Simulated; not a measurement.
Reactions of `N=C(F)[SiH](F)[SiH3]`.

Computed with an electronic-structure code on PBE0-D4/def2-TZVP structures; ΔE is electronic, products minus reactants. CCSD(T)/CBS adds triple-zeta CCSD(T) − MP2 to the extrapolated MP2 energy (def2 sets, frozen cores). This one scheme is used for every species. Each species was taken in one conformer, which may not be the lowest.

**Question.** Order these by ΔE at CCSD(T)/CBS, lowest first. (Best estimate.)
A. `N=C(F)[SiH](F)[SiH3]` + NH₃ → `N=C(N)F` + `F[SiH2][SiH3]`
B. `N=C(F)[SiH](F)[SiH3]` + PH₃ → `F[SiH]([SiH3])P` + `N=CF`
C. `N=C(F)[SiH](F)[SiH3]` + `C[SiH2]N` → `C[SiH2][SiH](F)[SiH3]` + `N=C(N)F`
D. `N=C(F)[SiH](F)[SiH3]` + `F[SiH3]` → `F[SiH](F)[SiH3]` + `N=C(F)[SiH3]`

**Answer.** B (-5.7 kcal/mol), D (-2.3 kcal/mol), A (+1.4 kcal/mol), C (+12.6 kcal/mol).

Largest T1 diagnostic: 0.014, for `N=C(F)[SiH3]`.

Wall-clock times of runs on species here: PBE0-D4/def2-TZVP vibrational analysis (11 runs), 7.5 s to 2.8 min each. They ran on 2 to 4 threads of various AMD EPYC, Arm Neoverse and Intel Xeon processors (where recorded). Some shared hosts; development build.
